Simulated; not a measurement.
**Question.** Name a neutral molecule of B, C, F, Si and H with LUMO energy (ωB97M-V/def2-TZVPP) between -0.10 and 0.20 eV and LUMO energy (PBE0/def2-TZVPP) between -2.15 and -1.85 eV (PBE0-D4/def2-TZVP geometry).

**Answer.** `C=C1[SiH2]CB1F` (0.03 eV, -2.04 eV); `FC1=CB[SiH2]1` (0.03 eV, -2.01 eV); `CB[SiH](C)F` (0.02 eV, -1.92 eV); `FC([SiH3])B[SiH3]` (0.05 eV, -1.88 eV). Other molecules can fit too; these were computed, each in one conformer that needn't be the lowest.

Wall time of a run on species here: PBE0-D4/def2-TZVP vibrational analysis, 3.1 min. It ran on 2 threads of Arm Neoverse V1. Shared host; development build.
